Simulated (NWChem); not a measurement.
```
                     SMILES           formula  geometry optimised at
-  ------------------------  ----------------  ---------------------
A  [F][W]([OH])(=[NH])=[NH]           WN2H3OF          PBE0/def2-SVP
B                [AlH2][SH]             AlH3S          PBE0/def2-SVP
C                   N[Si]Cl  SiNH2Cl, singlet          PBE0/def2-SVP
D   C[Si@H]1NC[SiH2][SiH2]1         C2H11NSi3    PBE-D3(BJ)/def2-SVP
```

Task: Rank by dipole moment, lowest first, as NWChem gives it at M06/def2-SVP; def2 core potentials past Kr. Flexible species stand in one conformer each, which need not be the lowest.

Result: B (1.08 D), D (1.39 D), C (2.73 D), A (3.42 D)
